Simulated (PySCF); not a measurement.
Input of a run (PBE0-D3(BJ)/def2-SVP geometry optimisation, gas phase (PySCF 2.14.0)), started from GFN2-xTB:
```
{"job": {"xc": "PBE0", "basis": "def2-SVP", "d3": "d3bj", "grid": 1, "kind": "geom"}, "charge": 0, "multiplicity": 1}
C     -1.833691    -0.135217    -0.719506
C     -0.840914    -0.397558    -0.102100
C      0.371716    -0.671800     0.621625
As     1.746141     0.763047     0.389409
H     -2.713879     0.072061    -1.251370
H      0.159335    -0.767503     1.692450
H      0.808425    -1.617285     0.280634
H      1.545147     0.873286    -1.093472
H      0.771282     1.886963     0.584389
```

Output (energies in Eh, forces in Eh/bohr):
```
step   0  E = -2352.34198224  max force = 0.019688
step   1  E = -2352.34379533  max force = 0.003418
step   2  E = -2352.34386966  max force = 0.000426
step   3  E = -2352.34387107  max force = 0.000109
optimisation converged
```

Summarise the run.

The energy falls by 0.051 eV over 4 energy and gradient evaluations, the largest force component goes from 0.0197 to 1.1e-04 Eh/bohr, and the atoms move by 0.053 Å rms after alignment. Among the bonds, C1–H5, As4–H8 and As4–H9 change most and about equally (+0.024 to +0.025 Å). Bonds longer at the end by more than 0.005 Å: 7 of 8; shorter: 0. Among the angles that change most is H8–As4–H9, from 89.2° to 92.1°. The energy never rose by more than 1e-6 Eh on the way. The first step brought 96 % of the lowering.

What are the final bond lengths?

C1≡C2 1.212 Å, C2–C3 1.444 Å, C3–As4 1.997 Å, C1–H5 1.074 Å, C3–H6 1.102 Å, C3–H7 1.102 Å, As4–H8 1.524 Å, As4–H9 1.524 Å. Numbering counts from 1 in the input's order; the species is `C#CC[AsH2]`.

The run used 99 basis functions and 26 SCF cycles in all. Hardware: one thread of an Arm Neoverse V1, shared host. Cost: 14 s wall.

PBE0-D3(BJ)/def2-SVP frequencies: not computed here. One conformer, not necessarily the lowest.

Conformer computed: `[CH:1]#[C:2][CH2:3][AsH2:4]`: H–As4–C3–C2 -46°, H–As4–C3–C2 46°.
